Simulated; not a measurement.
`[GeH3][CH]1C=N1` + `C[NH][InH2]` → `C[N]([GeH3])[InH2]` + `C1=NC1` at 700 K and 1 bar (ligand exchange at a Ge–C bond).

Calculated with an electronic-structure code (gas phase, PBE0-D4/def2-TZVP geometries, no zero-point term in ΔE). CBS: MP2 limit from def2 TZ/QZ plus the TZ coupled-cluster correction, frozen cores. def2 core potentials past Kr. For Ge, In outer-core shells are correlated without core-valence functions, which leaves a few kJ/mol of doubt a bond. Scalar relativity is left out up to krypton.

| species | CCSD(T)/CBS energy (Eh) | H − E (kJ/mol) | S (J/(mol·K)) |
| --- | --- | --- | --- |
| `[GeH3][CH]1C=N1` | -2209.82376 | 218.5 | 416.9 |
| `C[NH][InH2]` | -286.14916 | 235.3 | 412.7 |
| `C[N]([GeH3])[InH2]` | -2363.46641 | 296.6 | 517.6 |
| `C1=NC1` | -132.51911 | 156.2 | 299.5 |

H − E and S are ideal-gas, rigid-rotor, harmonic terms from PBE0-D4/def2-TZVP, for one conformer and one mirror image of each species. 1 Eh = 2625.50 kJ/mol, R = 8.31446 J/(mol·K).

Question: By hand: ΔE, ΔH, ΔS and ΔG.

Answer: ΔE = (-2363.46641) + (-132.51911) − (-2209.82376) − (-286.14916) = -0.01260 Eh = -33.1 kJ/mol. Δ(H − E) = 296.6 + 156.2 − 218.5 − 235.3 = -1.0, so ΔH = -34.1 kJ/mol. ΔS = 517.6 + 299.5 − 416.9 − 412.7 = -12.5 J/(mol·K). ΔG = -34.1 − 700 × (-12.5)/1000 = -25.4 kJ/mol.

Question: By hand: the equilibrium constant, and the temperature at which ΔG would vanish if ΔH and ΔS stayed fixed.

Answer: log₁₀ K = −ΔG/(RT ln 10) = 1.9. ΔG = 0 at ΔH/ΔS = 2728 K, far beyond where these terms or the molecules hold.

The number of gas molecules stays the same, so ΔS is small and ΔH decides. A doubt of 5 kJ/mol in ΔE shifts log₁₀ K by 0.4 here. Other conformers and mirror images would add mixing entropy, several J/(mol·K) or more a flexible species. These are equilibria of isolated gas molecules and say nothing of rates. Largest T1 diagnostic: 0.016 (customary marks: 0.02 for closed shells, 0.045 for open ones).

Wall-clock times of runs on species here (6 to 12 atoms): PBE0-D4/def2-TZVP relaxation (4 runs), 7 to 54 s each on 2 threads, plus one NVIDIA H100 GPU for one of the runs; PBE0-D4/def2-TZVP vibrational analysis (4 runs), 30 s to 3 min each on 2 threads, plus one NVIDIA H100 GPU for one of the runs. They ran on AMD EPYC 7R13 or Arm Neoverse V1 (where recorded). Some hosts and some GPUs were shared, and the program was a development build.
